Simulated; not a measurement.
Hs+, configuration [Rn] 5f14 6d5 7s2 (the NIST ground configuration). Method: scalar-relativistic Kohn-Sham, PBE, spin-unpolarised, spherical densities, point nucleus; computed with a radial shooting solver on a logarithmic mesh with Libxc functionals.

Local quantities along the radius. ELF = 1/(1 + alpha^2) is the electron localisation function; alpha = (tau - tau_W)/tau_unif compares the Pauli kinetic energy density with that of the uniform gas. tau is taken from the large components.

```
   r/bohr * ELF (the largest magnitude, 0.999, reaches the edge; | marks zero)
 0.001382 |                                                      *
 0.001888 |                                                      *
 0.002579 |                                                      *
 0.003496 |                                                      *
 0.004775 |                                                     *
 0.006524 |                                                  *
 0.008913 |                                      *
  0.01218 |                     *
   0.0165 |                   *
  0.02254 |                                *
   0.0308 |                                        *
  0.04208 |                                 *
  0.05748 |                  *
  0.07853 |                              *
   0.1064 |                                     *
   0.1454 |                   *
   0.1986 |                             *
   0.2714 |                                     *
   0.3707 |                *
   0.5065 |                               *
   0.6864 |                               *
   0.9377 |                        *
    1.281 |                          *
     1.75 |                     *
    2.391 |                     *
    3.267 |                   *
    4.427 |      *
    6.048 *
    8.262 *
```

On this mesh the ELF has minima near r = 0.014, 0.057, 0.17, 0.37 bohr, which separate the shells, and maxima near 0.031 (0.75), 0.11 (0.69), 0.23 (0.69), 0.59 (0.65), 1.3 (0.50), 2.8 (0.41).

Self-consistent cycle (total energy in hartree, residual of the potential): 1: -42614.79939, 2e+01; 2: -42626.50359, 1e+01; 3: -42625.71887, 2e+00; 4: -42624.58605, 2e-01; 5: -42624.61577, 2e-01; 6: -42624.61518, 5e-03; 7: -42624.61729, 3e-04; 8: -42624.61727, 7e-04; 9: -42624.61729, 3e-04; 10: -42624.61729, 6e-05; 11: -42624.61729, 1e-05; 12: -42624.61729, 6e-07; 13: -42624.61729, 2e-08; 14: -42624.61729, 1e-08.

Time and hardware: the calculation behind this took 0.29 s of wall time on one thread of Arm Neoverse N1. The host was shared, so the time is rough.
